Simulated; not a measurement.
F2Mg (SMILES [F][Mg][F]), singlet, at a GFN2-xTB geometry (such geometries of metal compounds can be far from the true shape).

The program was given this input:
Input:
```yaml
crystal:
  periodic: [false, false, false]
  atoms:
    - {symbol: Mg, position_ang: [0.40305854, -0.05533096, -0.13647722]}
    - {symbol: F, position_ang: [-0.45725792, 1.18552207, -0.93154954]}
    - {symbol: F, position_ang: [-0.08015346, -1.11174745, 1.11351917]}
basis:
  gaussian:
    orbitals: 6-311G__.json
hamiltonian:
  xc: pbe
```
The basis file holds 6-311G** in the JSON format of the Basis Set Exchange.

Question: Estimate the total energy that PBE/6-311G** returns for this input.

Answer: -399.6176 Eh
